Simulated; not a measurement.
Candidate structures and what became of them. C2H3FSi, drawn as FC#C[SiH3]. Multiplicity 1 throughout.

Start A:

```xyz
7

F     -3.3110     0.1635     0.0441
C     -1.8727     0.0091     0.0257
C     -0.4177    -0.0443     0.0604
Si     1.1040    -0.0049     0.0184
H      0.9759     1.3680    -0.0669
H      1.0761    -1.4705    -0.0830
H      2.4454    -0.0209     0.0014
```
Charge 0, spin multiplicity 1.

The numbers are results of PBE/def2-TZVP, restricted as run, not measurements.

```csv
,start,first stationary point,final structure,point group,ΔE (kcal/mol)
A,flat 2D drawing with 0.05 A of noise,minimum,same bonds,C3v,0.0
B,flat 2D drawing taken as the geometry,first-order saddle (C2v; mode on H; against the end: H–Si 1.53/1.55 against 1.49 Å; C–Si 1.87 against 1.82 Å; sorted bond angles differing by up to 70°),same bonds,C3v,0.0
C,force-field geometry of the drawing,minimum,same bonds,C3v,0.0
```

A symmetric start tends to keep its symmetry and may stop on a saddle point; such points were followed down their imaginary modes. ΔE is the electronic energy of the final structure above the lowest one found. Bonds are judged by distance (1.2 times the sum of covalent radii, 1.32 for bridging hydrogen, 1.5 where pieces are held stiffly; atoms across a flat four-ring of two O, N, S or halogen bridges, and doubly bridged s-block atoms, are not joined). A few starts can't show that the lowest structure is among them.
